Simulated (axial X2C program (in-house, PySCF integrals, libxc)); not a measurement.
Spin–orbit effects down a group: molecules with Na (ions), CCSD

All values come from calculations with an in-house relativistic program for diatomic molecules, spin-free (one-electron X2C) or two-component (2c: spin–orbit coupling with atomic mean-field Coulomb and Gaunt terms, which also bring small scalar terms), in Dyall basis sets with cores contracted in-house; open shells are unrestricted.

Basis sets: At dyall-acv3z, Br dyall-acv3z, Cl dyall-av3z, F dyall-av3z, I dyall-acv3z, Na dyall-av3z. Frozen shells (counts by l): NaF⁻ Na 2s1p, F 1s, 9 electrons correlated; NaCl⁻ Cl 2s1p, Na 2s1p, 9 electrons correlated; NaBr⁻ Br 3s2p1d, Na 2s1p, 9 electrons correlated; NaI⁻ I 4s3p2d, Na 2s1p, 9 electrons correlated; NaAt⁻ At 5s4p3d1f, Na 2s1p, 9 electrons correlated. Coupled cluster in natural virtuals with an MP2 remainder. Where the outer core of a metal is frozen, bonds come out longer and ionisation energies lower.

```
molecule   spin-free state  Re (Å)  ωe (cm⁻¹)  De (eV)  2c state  Re 2c (Å)  ωe 2c (cm⁻¹)  De 2c (eV)
    NaF⁻  M_S = 1/2, Λ = 0   2.014      437.3     2.10   Ω = 1/2      2.014         437.2        2.10
   NaCl⁻  M_S = 1/2, Λ = 0   2.520      267.1     1.34   Ω = 1/2      2.520         267.0        1.34
   NaBr⁻  M_S = 1/2, Λ = 0   2.692      210.4     1.16   Ω = 1/2      2.693         210.1        1.16
    NaI⁻                 ?       ?          ?        ?         ?          ?             ?           ?
   NaAt⁻  M_S = 1/2, Λ = 0   3.044      157.8     0.89   Ω = 1/2      3.065         152.9        0.87
```

**Question.** Estimate the 2c Re and ωe of NaI⁻ as the mean of its neighbours in the table.

**Answer.** Re ≈ 2.879 Å, ωe ≈ 181.5 cm⁻¹. The CCSD runs give the row below, so the estimate misses by -0.073 Å and 9.3 cm⁻¹.

```
molecule   spin-free state  Re (Å)  ωe (cm⁻¹)  De (eV)  2c state  Re 2c (Å)  ωe 2c (cm⁻¹)  De 2c (eV)
    NaI⁻  M_S = 1/2, Λ = 0   2.948      172.8     0.95   Ω = 1/2      2.952         172.2        0.95
```

Fragments in 2c: Na + F-, Cl- + Na, Br- + Na, I- + Na, At- + Na. Each entry is the lowest single determinant of a limited PBE0 search at one distance. De goes to single-determinant-based atoms at the same level (for ions the charge split of lowest energy) and is withheld (n/a) where an atom does not fit its ground term or J level. Main or longest-lived isotopes.

Time and hardware: 10 timed runs behind this (inputs of 2 atoms) took 16 to 51 s of wall time each (median 21 s), on one thread of Arm Neoverse V1 or Arm Neoverse V2 (where recorded). Some hosts were shared with other jobs, which can slow a run.
